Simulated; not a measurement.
Results of a calculation; reference values are marked as such.
Species: At I. Configuration: [Hg] 6p5.

Code: a radial shooting solver on a logarithmic mesh with Libxc functionals. Model: scalar-relativistic Kohn-Sham, PBEsol, spin-polarised, spherical densities, finite nucleus; open shells are filled with parallel spins first (spin-orbit coupling, left out, can overturn this in heavy ions); Fermi nuclear charge, rms radius 5.5391 fm; hard spherical wall at 7 bohr.

Energy parts (eV):
total: -621889.29
kinetic: 709891.91
electron-nucleus: -1558003.67
Hartree: 237247.18
exchange-correlation: -11024.71

Orbitals (lengths in bohr, moments of r in powers of bohr):
orbital  occ.  eigenvalue (eV)   <1/r>
1s up       1        -95824.59   107.2
1s down     1        -95824.57   107.2
2s up       1        -17373.94   25.20
2s down     1        -17373.93   25.20
2p up       3        -14785.18   21.86
2p down     3        -14785.17   21.86
3s up       1        -4238.730   9.334
3s down     1        -4238.719   9.334
3p up       3        -3503.895   8.371
3p down     3        -3503.883   8.371
3d up       5        -2786.527   7.833
3d down     5        -2786.516   7.833
4s up       1        -997.5882   4.039
4s down     1        -997.5706   4.039
4p up       3        -756.7976   3.612
4p down     3        -756.7787   3.612
4d up       5        -488.1557   3.255
4d down     5        -488.1345   3.255
4f up       7        -194.1868   2.883
4f down     7        -194.1633   2.883
5s up       1        -185.9917   1.743
5s down     1        -185.9427   1.743
5p up       3        -116.4460   1.499
5p down     3        -116.3970   1.500
5d up       5         -39.2972   1.169
5d down     5         -39.1882   1.171
6s up       1         -19.3427  0.6594
6s down     1         -18.8372  0.6623
6p up       3          -6.6718  0.4892
6p down     2          -6.0977  0.4882
7s up       0           1.9069  0.2994
7s down     0           2.1926  0.2971
6d up       0           3.5255  0.3059
6d down     0           3.9194  0.3015
5f up       0           8.5162  0.2829
5f down     0           8.8644  0.2788

The highest occupied level is 6p down at -6.098 eV. The density falls to 0.001 e/bohr^3 at r = 4.62 bohr.

Run time: the calculation behind this needed 0.27 s on one thread (processor not recorded).
